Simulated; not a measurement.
Ideal-gas functions of `[OH][GeH]([Cl])[GeH3]` at 600 K and 1 bar, from a frequency run at PBE0-D4/def2-TZVP.

Molar mass 201.71 g/mol, point group C1 (symmetry number 1), electronic degeneracy 1, moments of inertia 159.681, 416.798, 524.184 u Å². Harmonic wavenumbers (cm⁻¹, unscaled): 75, 88, 135, 172, 243, 274, 409, 456, 464, 685, 698, 727, 791, 876, 876, 940, 2154, 2166, 2172, 2175, 3889.

Use S(trans) = R[1.5 ln M + 2.5 ln T − 1.1517]; rotational temperatures θ = 24.2544 K / I; S(rot) = R[ln(√π/σ · √(T³/θAθBθC)) + 1.5]; for each mode x = 1.438777 ν̃/T, S = R[x/(eˣ − 1) − ln(1 − e⁻ˣ)] and H = RT x/(eˣ − 1); 1 cm⁻¹ = 0.0119627 kJ/mol; R = 8.31446 J/(mol·K).

**Question.** By hand: the entropy, in J/(mol·K).

**Answer.** Translation 189.6. Rotation: θ = 0.1519, 0.0582, 0.0463 K, giving 129.4. Vibration, mode by mode: 22.59, 21.27, 17.73, 15.74, 12.92, 11.95, 8.80, 7.97, 7.84, 5.06, 4.94, 4.67, 4.14, 3.52, 3.52, 3.12, 0.29, 0.29, 0.28, 0.28, 0.01, in all 156.9. Electronic 0.0. Sum 475.9 J/(mol·K).

**Question.** By hand: H − E and G − E in kJ/mol, counted from the electronic energy.

**Answer.** Zero-point energy ½ × 20465 × 0.0119627 = 122.4; thermal vibration 45.1; translation, rotation and pV give 4 RT = 20.0. H − E = 187.5 kJ/mol, and G − E = 187.5 − 600 × 475.9/1000 = -98.0 kJ/mol.

Vibration gives 33 % of the entropy, 61.6 J/(mol·K) of it from the modes under 150 cm⁻¹: soft modes count most, and the harmonic formula is weakest for them. The sum counts one conformer and one mirror image; others add a mixing term.

Wall times of runs on this molecule (9 atoms): PBE0-D4/def2-TZVP relaxation, 63 s; PBE0-D4/def2-TZVP vibrational analysis, 2.8 min. They ran on 4 threads of Arm Neoverse V2. The hosts were shared, so the times are rough. The program was a development build.
